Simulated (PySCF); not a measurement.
## A survey of ²⁹Si NMR shifts

Computed data (PySCF): coordinates at the GFN2-xTB level, GIAO PBE0/pcSseg-1 shieldings. Fast rotation and ring inversion assumed for equivalent nuclei, one conformer, gas phase, non-relativistic Hamiltonian.

Shieldings were converted by a linear fit to measured shifts: ²⁹Si: δ = 279.94 − 0.822σ (rms 8.9 ppm, 72 shifts, 25.8 ppm with the 6 outliers that the fit left out vs TMS, solution or neat liquid). Occasional misses reach two or three times the rms, and more in compound classes unlike the fitted ones.

Q: Give the ²⁹Si shifts of `CO[SiH2]/C=C(/C=O)[SiH2]Cl`, `O=CO[C@@H]1[SiH2][SiH2]C[C@H]1Cl`, `CC(=O)[Si@@H](Cl)C1=C(Cl)CC1`, `FC(F)C([SiH3])=C=S`, `CC(=O)[C@@H]1C[Si@@H](Cl)O[SiH2]1`, `OCC[SiH2]O[SiH3]`.

A: 
| compound | environment | δ (ppm) |
| --- | --- | --- |
| [CH3:1][O:2][SiH2:3]/[CH:4]=[C:5](/[CH:6]=[O:7])[SiH2:8][Cl:9] | Si8: silicon bonded to C, Cl, 2 H | -29.7 |
| [CH3:1][O:2][SiH2:3]/[CH:4]=[C:5](/[CH:6]=[O:7])[SiH2:8][Cl:9] | Si3: silicon bonded to C, O, 2 H | -31.9 |
| [O:1]=[CH:2][O:3][C@@H:4]1[SiH2:5][SiH2:6][CH2:7][C@H:8]1[Cl:9] | Si5: silicon bonded to C, Si, 2 H, in a 5-membered ring | -69.9 |
| [O:1]=[CH:2][O:3][C@@H:4]1[SiH2:5][SiH2:6][CH2:7][C@H:8]1[Cl:9] | Si6: silicon bonded to C, Si, 2 H, in a 5-membered ring | -75.7 |
| CC(=O)[Si@@H](Cl)C1=C(Cl)CC1 | silicon bonded to 2 C, Cl, H | -43.9 |
| FC(F)C([SiH3])=C=S | silicon bonded to C, 3 H | -59.8 |
| [CH3:1][C:2](=[O:3])[C@@H:4]1[CH2:5][Si@@H:6]([Cl:7])[O:8][SiH2:9]1 | Si6: silicon bonded to C, Cl, O, H, in a 5-membered ring | -1.6 |
| [CH3:1][C:2](=[O:3])[C@@H:4]1[CH2:5][Si@@H:6]([Cl:7])[O:8][SiH2:9]1 | Si9: silicon bonded to C, O, 2 H, in a 5-membered ring | -20.4 |
| [OH:1][CH2:2][CH2:3][SiH2:4][O:5][SiH3:6] | Si4: silicon bonded to C, O, 2 H | -27.0 |
| [OH:1][CH2:2][CH2:3][SiH2:4][O:5][SiH3:6] | Si6: silicon bonded to O, 3 H | -45.8 |

Timing: 6 timed runs behind this (PBE0/pcSseg-1 NMR shielding; inputs of 11 to 18 atoms) needed 12 s to 2.8 min of wall time each (median 57 s), on one thread of various AMD EPYC, Arm Neoverse and Intel Xeon processors. The hosts were shared with other jobs, which can slow a run.
